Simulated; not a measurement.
Isolated molecules relaxed with PBE0-D4/def2-TZVP; ΔE leaves out vibrations. CCSD(T)/CBS adds triple-zeta CCSD(T) − MP2 to the extrapolated MP2 energy (def2 sets, frozen cores). DFT in def2-TZVPP. HSE06 is defined as in plane-wave codes. For Se outer-core shells are correlated without core-valence functions, which leaves a few kJ/mol of doubt a bond. Scalar relativity is left out up to krypton. Each species was taken in one conformer, which may not be the lowest. Close contacts that the SMILES don't draw, and that count in the energies: Se···B 2.27 Å in `BC(N)=[Se]`.

Consider the redistribution: `B[Si](F)(F)F` + `NC(O)=[Se]` → `BC(N)=[Se]` + `O[Si](F)(F)F`.

`B[Si](F)(F)F`:

Z-matrix (Å, degrees):
```
Si
F 1 1.583
F 1 1.581 2 106.8
B 1 2.004 2 109.8 3 124.4
F 1 1.582 2 107.7 3 -113.9
H 4 1.193 1 119.2 2 69.2
H 4 1.192 1 122.0 2 -109.9
```

`NC(O)=[Se]`:

Cartesian coordinates in Å:
```
N -0.290 0.853 -0.544
C 0.079 -0.128 0.273
O 0.216 -1.283 -0.373
Se 0.370 0.042 2.047
H -0.425 1.773 -0.168
H -0.433 0.678 -1.524
H 0.483 -1.935 0.290
```

`BC(N)=[Se]`:

```xyz
8

B    -0.316   -1.059   -0.684
C     0.113    0.052    0.273
N     0.206    1.348    0.393
Se    0.532   -1.294    1.407
H    -1.474   -1.354   -0.737
H     0.455   -1.419   -1.526
H     0.565    1.775    1.234
H    -0.082    1.952   -0.360
```

`O[Si](F)(F)F`:

```xyz
6

O    -1.048    0.026    0.724
Si    0.328    0.116   -0.097
F     0.098    0.434   -1.619
F     1.153   -1.220   -0.032
F     1.181    1.266    0.535
H    -1.711   -0.623    0.488
```

CCSD(T)/CBS gives -209.9 kJ/mol.

Another level gave -193.4 kJ/mol. Which?
A. r2SCANh-D4/def2-TZVPP
B. ωB97X-V/def2-TZVPP
C. HSE06/def2-TZVPP
D. CAM-B3LYP/def2-TZVPP

D. CAM-B3LYP -193.4, HSE06 -202.1, r2SCANh-D4 -211.9, ωB97X-V -186.6 kJ/mol.

Largest T1 diagnostic among the species: 0.018.

Leaving LDA and LC-ωPBE aside and taking each functional with its dispersion term where it has one, the values spread over 25.3 kJ/mol, from r2SCANh-D4 to ωB97X-V. LDA lies −14.9 kJ/mol from PBE without D4. In def2-TZVPP, CCSD(T) changes the Hartree–Fock value by −35.0 kJ/mol (the triples alone add −5.1 kJ/mol) and MP2 changes it by −47.3 kJ/mol.

CCSD(T)/CBS has its own doubt, a few kJ/mol and more with outer-core shells, so smaller differences from it don't rank the levels.

Wall times of runs on species here (6 to 8 atoms): PBE0-D4/def2-TZVPP single point (4 runs), 1.4 to 3.1 s each; LC-wPBE/def2-TZVPP single point (2 runs), 2.3 to 2.8 s each; r2SCANh-D4/def2-TZVPP single point (4 runs), 3.8 to 6.5 s each; PBE0-D4/def2-TZVP relaxation (4 runs), 19 to 27 s each; CCSD(T)/def2-TZVPP single point (4 runs), 21 s to 1.7 min each; PBE0-D4/def2-TZVP vibrational analysis (4 runs), 46 s to 1.8 min each. They ran on 2 threads of Arm Neoverse V1 or Intel Xeon Platinum 8488C (where recorded). Some hosts were shared, so the times are rough. The program was a development build.
